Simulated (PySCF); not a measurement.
Z-matrix (Å, degrees):
```
Hf
N 1 2.0556
C 2 1.4466 1 132.77
H 3 1.1082 2 110.30 1 0.32
H 3 1.1186 4 107.81 2 122.65
H 3 1.1186 4 107.79 5 114.66
C 2 1.4515 3 113.63 4 179.99
H 7 1.1157 2 110.97 3 -179.74
H 7 1.1186 8 106.73 2 123.12
H 7 1.1189 8 106.53 9 114.09
N 1 2.0625 2 109.11 3 1.02
H 11 1.0263 1 125.94 2 -96.88
H 11 1.0267 12 107.76 1 170.42
N 1 2.0673 2 109.69 3 118.49
C 14 1.4459 1 130.74 2 -1.36
H 15 1.1098 14 110.78 1 -3.37
H 15 1.1189 16 107.29 14 122.72
H 15 1.1195 16 107.45 17 114.19
C 14 1.4494 15 113.34 16 -179.63
H 19 1.1153 14 110.97 15 -179.04
H 19 1.1190 20 106.43 14 -122.65
H 19 1.1192 20 106.76 21 -114.03
N 1 2.0689 2 108.78 3 -118.15
H 23 1.0268 1 125.15 2 14.53
H 23 1.0269 24 107.21 1 176.98
```
Charge 0, multiplicity 1.

Task: Predict the HOMO, HOMO–LUMO gap and dipole moment from TPSSh-D3(BJ)/def2-TZVP // PBE-D3(BJ)/def2-SVP run with PySCF.

Result: 
```yaml
HOMO: -5.24 eV
HOMO–LUMO gap: 5.23 eV
dipole_moment: 0.36 D
```
